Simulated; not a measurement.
`C[SiH](F)PN` + `[F][ZnH]` → `N[PH][Zn][F]` + `C[SiH2]F`  (formal exchange of groups at a P–Si bond)

Program: an electronic-structure code. Geometries: PBE0-D4/def2-TZVP. ΔE: electronic, gas phase. CBS: MP2 limit from def2 TZ/QZ plus the TZ coupled-cluster correction, frozen cores. DFT in def2-TZVPP. B3LYP here is the variant with VWN-RPA as its local correlation; programs differ in this. Scalar relativity is left out up to krypton. Each species was taken in one conformer, which may not be the lowest.

Question: Is it downhill or uphill in electronic energy at CCSD(T)/CBS, and by how much? (Best estimate.)

Answer: the program gave: Downhill: ΔE = -15.3 kJ/mol.

Question: What do these levels give: r2SCAN-D4, B3LYP-D4, ωB97X-V, B2PLYP, PBE, PBE0, MP2/def2-TZVPP, CCSD/def2-TZVPP, CCSD(T)/def2-TZVPP, MP2/def2-QZVPP, HF/CBS(def2), MP2/CBS(def2)? (An estimate is asked.)

Answer: The calculation gave: r2SCAN-D4 -11.4, B3LYP-D4 -13.2, ωB97X-V -7.1, B2PLYP -16.9, PBE -16.9, PBE0 -14.2, MP2/def2-TZVPP -9.9, CCSD/def2-TZVPP -8.8, CCSD(T)/def2-TZVPP -7.7, MP2/def2-QZVPP -15.0, HF/CBS(def2) -20.8, MP2/CBS(def2) -17.6 kJ/mol.

Largest T1 diagnostic among the species: 0.018.

In def2-TZVPP, CCSD(T) changes the Hartree–Fock value by +10.7 kJ/mol (the triples alone add +1.1 kJ/mol) and MP2 by +8.5 kJ/mol. The D4 term adds +8.6 kJ/mol with B3LYP and +4.9 kJ/mol with PBE0; it sums over pairs of atoms, weighted by their polarisabilities, and B3LYP, whose exchange is more repulsive, gets the larger term.

Wall times of runs on species here (3 to 12 atoms): PBE0-D4/def2-TZVPP single point (4 runs), 0.81 to 4.9 s each on 2 to 4 threads; PBE0-D4/def2-TZVP vibrational analysis (3 runs), 9.5 s to 2.5 min each on 2 threads. They ran on various AMD EPYC, Arm Neoverse and Intel Xeon processors. The hosts were shared with other jobs. The program was a development build.
